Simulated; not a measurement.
The same group exchange along the group F, Cl, Br, I.

Calculated with an electronic-structure code (gas phase, PBE0-D4/def2-TZVP geometries, no zero-point term in ΔE). CBS: MP2 limit from def2 TZ/QZ plus the TZ coupled-cluster correction, frozen cores. This one scheme is used for every species. DFT in def2-TZVPP. def2 core potentials past Kr. For Br, I outer-core shells are correlated without core-valence functions, which leaves a few kJ/mol of doubt a bond. Scalar relativity is left out up to krypton. One conformer a species, not always the lowest.

```csv
reaction,CCSD(T)/CBS(def2) (eV)
`CO[SiH](F)OC` + `C#C` → `C#C[SiH](OC)OC` + H–F,1.20
`CO[SiH](Cl)OC` + `C#C` → `C#C[SiH](OC)OC` + HCl,0.68
`CO[SiH](Br)OC` + `C#C` → `C#C[SiH](OC)OC` + HBr,0.66
`CO[SiH](I)OC` + `C#C` → `C#C[SiH](OC)OC` + HI,?
```

Fill in the missing values. (Estimate.)

Computed: `CO[SiH](I)OC` + `C#C` → `C#C[SiH](OC)OC` + HI: +0.60 eV.

Largest T1 diagnostic: 0.013, for `C#C`.

Wall-clock times of runs on species here: PBE0-D4/def2-TZVP relaxation (10 runs), 0.65 to 49 s each. They ran on 2 threads of AMD EPYC 7R13 (where recorded), plus one NVIDIA H100 GPU for 5 of the runs. Some shared hosts and GPUs; development build.
